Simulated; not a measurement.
Species: CH₈N₂Si, SMILES `C(N)[SiH2]N` (charge 0, multiplicity 1), formula CH$_{8}$N$_{2}$Si.

Question: How many basis functions does frozen-core CCSD(T)/cc-pVTZ // B3LYP-D3(BJ)/def2-TZVP use, how many core orbitals are frozen, and how many electrons are correlated?

Answer: 236 basis functions and 8 frozen orbitals, which leaves 26 correlated electrons. Core time is of the order of minutes.
